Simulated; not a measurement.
Results of a calculation; reference values are marked as such.
Ionisation ladder of americium, from Am LXVII to Am LXXXVIII. Each ion is in the ground configuration listed by NIST, and IE = E(next ion) - E(this ion). Code: a radial shooting solver on a logarithmic mesh with Libxc functionals. Model: scalar-relativistic Kohn-Sham, PBE, spin-polarised, spherical densities, finite nucleus; open shells are filled with parallel spins first (spin-orbit coupling, left out, can overturn this in heavy ions); Fermi nuclear charge, rms radius 5.9048 fm.

| species | configuration | E (hartree) | IE, Delta-SCF (eV) | -e(HOMO) (eV) | HOMO | <r> HOMO (bohr) | IE, NIST (eV) | kind | error (eV) |
|---|---|---|---|---|---|---|---|---|---|
| Am LXVII | [Ar] 3d10 4s1 | -26430.5433 | 5073.3 | 5035.8 | 4s up | 0.271 | 5050 | theory | +23.3 |
| Am LXVIII | [Ar] 3d10 | -26244.1023 | 8140.6 | 8058.2 | 3d | 0.128 | 8040 | theory | +100.6 |
| Am LXIX | [Ar] 3d9 | -25944.9397 | 8317.1 | 8234.2 | 3d down | 0.128 | 8210 | theory | +107.1 |
| Am LXX | [Ar] 3d8 | -25639.2936 | 8494.3 | 8411.1 | 3d down | 0.127 | 8390 | theory | +104.3 |
| Am LXXI | [Ar] 3d7 | -25327.1332 | 8672.2 | 8588.7 | 3d down | 0.126 | 8590 | theory | +82.2 |
| Am LXXII | [Ar] 3d6 | -25008.4349 | 8850.5 | 8766.9 | 3d down | 0.126 | 8770 | theory | +80.5 |
| Am LXXIII | [Ar] 3d5 | -24683.1847 | 9080.5 | 8993.9 | 3d up | 0.125 | 8950 | theory | +130.5 |
| Am LXXIV | [Ar] 3d4 | -24349.4820 | 9265.1 | 9178.1 | 3d up | 0.124 | 9380 | theory | -114.9 |
| Am LXXV | [Ar] 3d3 | -24008.9953 | 9450.5 | 9363.1 | 3d up | 0.123 | 9560 | theory | -109.5 |
| Am LXXVI | [Ar] 3d2 | -23661.6954 | 9636.5 | 9548.8 | 3d up | 0.123 | 9770 | theory | -133.5 |
| Am LXXVII | [Ar] 3d1 | -23307.5600 | 9822.8 | 9735.0 | 3d up | 0.122 | 9960 | theory | -137.2 |
| Am LXXVIII | [Ar] | -22946.5774 | 10810.0 | 10735.4 | 3p | 0.136 | 10490 | theory | +320.0 |
| Am LXXIX | [Ne] 3s2 3p5 | -22549.3162 | 10974.9 | 10900.7 | 3p down | 0.135 | 10650 | theory | +324.9 |
| Am LXXX | [Ne] 3s2 3p4 | -22145.9971 | 11136.8 | 11064.0 | 3p down | 0.135 | 10830 | theory | +306.8 |
| Am LXXXI | [Ne] 3s2 3p3 | -21736.7257 | 11350.8 | 11273.5 | 3p up | 0.134 | 11000 | theory | +350.8 |
| Am LXXXII | [Ne] 3s2 3p2 | -21319.5904 | 11518.7 | 11441.7 | 3p up | 0.134 | 12400 | theory | -881.3 |
| Am LXXXIII | [Ne] 3s2 3p1 | -20896.2872 | 11683.5 | 11608.0 | 3p up | 0.133 | 12600 | theory | -916.5 |
| Am LXXXIV | [Ne] 3s2 | -20466.9253 | 13054.2 | 12980.1 | 3s | 0.131 | 13000 | theory | +54.2 |
| Am LXXXV | [Ne] 3s1 | -19987.1907 | 13241.5 | 13166.1 | 3s up | 0.131 | 13190 | theory | +51.5 |
| Am LXXXVI | [Ne] | -19500.5757 | 28294 | 28086 | 2p | 0.0504 | 27110 | theory | +1184.2 |
| Am LXXXVII | [He] 2s2 2p5 | -18460.7845 | 28742 | 28535 | 2p down | 0.0502 | 27550 | theory | +1192.1 |
| Am LXXXVIII | [He] 2s2 2p4 | -17404.5310 | 29182 | 28979 | 2p down | 0.0499 | 28040 | theory | +1141.9 |

Reference values: NIST Atomic Spectra Database (exp. = measured, semi-emp. = semi-empirical, theory = theoretical value adopted there). The ionisation energy per charge of the ion left behind rises most, in proportion, at Am LXXXVI ([Ne]), from 155.78 to 329.00 eV. Open shells are spherical and high-spin; term and fine-structure splittings are not resolved. Spin-orbit splitting is averaged out at the scalar-relativistic level.

Cost: 23 timed runs behind this took 0.08 to 0.16 s of wall time each (median 0.12 s), on one thread (processor not recorded).
